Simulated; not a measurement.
Reactions of `[NH2][AlH][BH]F`.

Isolated molecules relaxed with PBE0-D4/def2-TZVP; ΔE leaves out vibrations. CBS: MP2 limit from def2 TZ/QZ plus the TZ coupled-cluster correction, frozen cores. This one scheme is used for every species. Functionals use def2-TZVPP. B3LYP here is the variant with VWN-RPA as its local correlation; programs differ in this. For As, Br outer-core shells are correlated without core-valence functions, which leaves a few kJ/mol of doubt a bond. Scalar relativity is left out up to krypton. Each species was taken in one conformer, which may not be the lowest.

| reaction | ωB97M-V (kcal/mol) | B3LYP-D4 (kcal/mol) | B2PLYP (kcal/mol) |
| --- | --- | --- | --- |
| `[NH2][AlH][BH]F` + `CB[SiH2]O` → `CBBF` + `[NH2][AlH][SiH2]O` | -7.3 | -8.2 | -8.0 |
| `[NH2][AlH][BH]F` + `[SiH3][SiH2]Br` → `[NH2][AlH][Br]` + `FB[SiH2][SiH3]` | -23.7 | -23.5 | -24.0 |
| `[NH2][AlH][BH]F` + `FCC1CC1` → `[NH2][AlH][CH]1CC1` + `FBCF` | -15.3 | -14.8 | -14.7 |
| `[NH2][AlH][BH]F` + `FCCl` → `FBC(F)Cl` + `[NH2][AlH2]` | -11.2 | -10.4 | -10.3 |
| `[NH2][AlH][BH]F` + `CNC[AsH2]` → `CN[CH2][AlH][NH2]` + `FB[AsH2]` | -17.8 | -16.8 | -16.6 |
| `[NH2][AlH][BH]F` + `[SiH3][SiH2]Cl` → `[NH2][AlH][SiH2][SiH2]Cl` + `BF` | -14.8 | -15.5 | -14.5 |
| `[NH2][AlH][BH]F` + CH₃OH → `C[O][AlH][NH2]` + `BF` | -42.1 | -42.3 | -43.2 |
| `[NH2][AlH][BH]F` + `C=NC[SiH3]` → `C=[N][AlH][NH2]` + `FBC[SiH3]` | -48.4 | -47.1 | -48.2 |
| `[NH2][AlH][BH]F` + `CNC(C)C` → `CNBF` + `C[CH](C)[AlH][NH2]` | -52.8 | -52.5 | -52.8 |
| `[NH2][AlH][BH]F` + `[SiH3]N[SiH3]` → `FBN([SiH3])[SiH3]` + `[NH2][AlH2]` | -41.4 | -40.4 | -40.4 |

(1) Give the CCSD(T)/CBS values in the same order. (An estimate is asked.)

Largest T1 diagnostic: 0.015, for `FB[SiH2][SiH3]`.

Results:

(1) The program gave: -7.4, -23.5, -14.1, -9.5, -16.6, -15.5, -41.5, -47.0, -51.1, -40.2 kcal/mol.

Wall-clock times of runs on species here (4 to 16 atoms): PBE0-D4/def2-TZVPP single point (29 runs), 0.3 to 7 s each on 2 to 4 threads, plus one NVIDIA H100 GPU for one of the runs; PBE0-D4/def2-TZVP vibrational analysis (24 runs), 2.1 s to 3.5 min each on 2 to 4 threads, plus one NVIDIA H100 GPU for one of the runs. They ran on various AMD EPYC, Arm Neoverse and Intel Xeon processors (where recorded). Some hosts and some GPUs were shared, so the times are rough. The program was a development build.
